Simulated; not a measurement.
Results of a calculation; reference values are marked as such.
Q: Ionisation of neutral bohrium, [Rn] 5f14 6d5 7s2, to Bh+, [Rn] 5f14 6d4 7s2, under several functionals. Scalar-relativistic Kohn-Sham, spin-polarised, spherical densities, finite nucleus; open shells are filled with parallel spins first (spin-orbit coupling, left out, can overturn this in heavy ions); a radial shooting solver on a logarithmic mesh with Libxc functionals. The NIST Atomic Spectra Database gives 7.7 eV (semi-empirical). Rank these functionals by the error of their Delta-SCF ionisation energy: AM05; exchange-only B88; HCTH/407; PBE; PBEsol; TASK exchange with Perdew-Wang LDA correlation; BP86.

A: From best to worst: exchange-only B88 8.761 eV (+1.061); PBE 9.492 eV (+1.792); AM05 9.521 eV (+1.821); PBEsol 9.531 eV (+1.831); BP86 9.582 eV (+1.882); HCTH/407 9.934 eV (+2.234); TASK exchange with Perdew-Wang LDA correlation 10.194 eV (+2.494). Open shells are spherical and high-spin; term and fine-structure splittings are not resolved. Spin-orbit splitting is averaged out at the scalar-relativistic level.

Cost: 14 timed runs behind this took 0.38 to 0.44 s of wall time each (median 0.41 s), on one thread (processor not recorded).
